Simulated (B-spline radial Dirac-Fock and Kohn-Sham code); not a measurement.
# X-ray scattering factor of Cs²⁷⁺

System: the Cs²⁷⁺ ion in the configuration [Ar] 3d10.

The computed values come from a B-spline atomic structure program: relativistic Hartree-Fock (Dirac-Fock) wave functions, averaged over the configuration. f₀ is the Fourier transform of the spherical electron density, S the Waller-Hartree incoherent function, and s = sin θ/λ.

```tsv
s (Å⁻¹)	f₀	S
0	28.000	0.000
0.03	27.989	0.009
0.04	27.980	0.017
0.05	27.969	0.026
0.07	27.939	0.051
0.09	27.899	0.085
0.12	27.820	0.150
0.15	27.720	0.234
0.19	27.553	0.373
0.25	27.232	0.639
0.32	26.756	1.030
0.41	25.998	1.649
0.53	24.766	2.642
0.68	22.951	4.077
0.87	20.395	6.052
1.12	16.962	8.653
1.44	13.049	11.648
1.85	9.402	14.740
2.38	6.784	17.691
3.06	5.278	20.354
3.93	4.153	22.668
5.05	2.948	24.516
6.5	1.925	25.778
```

f₀ starts at the number of electrons, 28, and has fallen to half at s ≈ 1.36 Å⁻¹. The sum of ⟨r²⟩ over the electrons is 1.701 bohr².
